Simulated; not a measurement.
`P[SiH2]CCl` + HCl → `P[SiH2]Cl` + `CCl` at 700 K and 1 bar (ligand exchange at the Si–C bond).

Program: an electronic-structure code. Geometries: PBE0-D4/def2-TZVP. ΔE: electronic, gas phase. CCSD(T)/CBS is the MP2 limit (def2-TZVPP, def2-QZVPP) plus CCSD(T) − MP2 in def2-TZVPP, frozen cores. This one scheme is used for every species. One conformer a species, not always the lowest.

```json
{"species": "`P[SiH2]CCl`", "CCSD(T)/CBS energy (Eh)": "-1131.45718", "H − E (kJ/mol)": "242.8", "S (J/(mol·K))": "464.3"}
{"species": "HCl", "CCSD(T)/CBS energy (Eh)": "-460.38127", "H − E (kJ/mol)": "38.4", "S (J/(mol·K))": "211.8"}
{"species": "`P[SiH2]Cl`", "CCSD(T)/CBS energy (Eh)": "-1092.24436", "H − E (kJ/mol)": "153.5", "S (J/(mol·K))": "399.5"}
{"species": "`CCl`", "CCSD(T)/CBS energy (Eh)": "-499.63220", "H − E (kJ/mol)": "131.4", "S (J/(mol·K))": "278.6"}
```

H − E and S are ideal-gas, rigid-rotor, harmonic terms from PBE0-D4/def2-TZVP, for one conformer and one mirror image of each species. 1 Eh = 2625.50 kJ/mol, R = 8.31446 J/(mol·K).

Problem. By hand: ΔE, ΔH, ΔS and ΔG.

Solution. ΔE = (-1092.24436) + (-499.63220) − (-1131.45718) − (-460.38127) = -0.03811 Eh = -100.1 kJ/mol. Δ(H − E) = 153.5 + 131.4 − 242.8 − 38.4 = 3.7, so ΔH = -96.4 kJ/mol. ΔS = 399.5 + 278.6 − 464.3 − 211.8 = 2.0 J/(mol·K). ΔG = -96.4 − 700 × (2.0)/1000 = -97.8 kJ/mol.

Problem. By hand: the equilibrium constant, and the temperature at which ΔG would vanish if ΔH and ΔS stayed fixed.

Solution. log₁₀ K = −ΔG/(RT ln 10) = 7.3. ΔH and −TΔS have one sign here, so there is no such temperature.

The number of gas molecules stays the same, so ΔS is small and ΔH decides. A doubt of 5 kJ/mol in ΔE shifts log₁₀ K by 0.4 here. Other conformers and mirror images would add mixing entropy, several J/(mol·K) or more a flexible species. These are equilibria of isolated gas molecules and say nothing of rates. Largest T1 diagnostic: 0.012 (customary marks: 0.02 for closed shells, 0.045 for open ones).

ΔS is within the doubt of such terms, so its sign, and with it that verdict, could turn.

Wall times of runs on species here (2 to 10 atoms): PBE0-D4/def2-TZVPP single point (4 runs), 0.2 to 5 s each; PBE0-D4/def2-TZVP relaxation (4 runs), 0.65 to 44 s each; CCSD(T)/def2-QZVPP single point (2 runs), 0.95 to 28 s each; CCSD(T)/def2-TZVPP single point (4 runs), 0.25 s to 7 min each; MP2/def2-QZVPP single point (2 runs), 12 to 31 s each; PBE0-D4/def2-TZVP vibrational analysis (4 runs), 1.5 s to 3.4 min each. They ran on 2 threads of Arm Neoverse V1 (where recorded). Some hosts were shared, and the program was a development build.
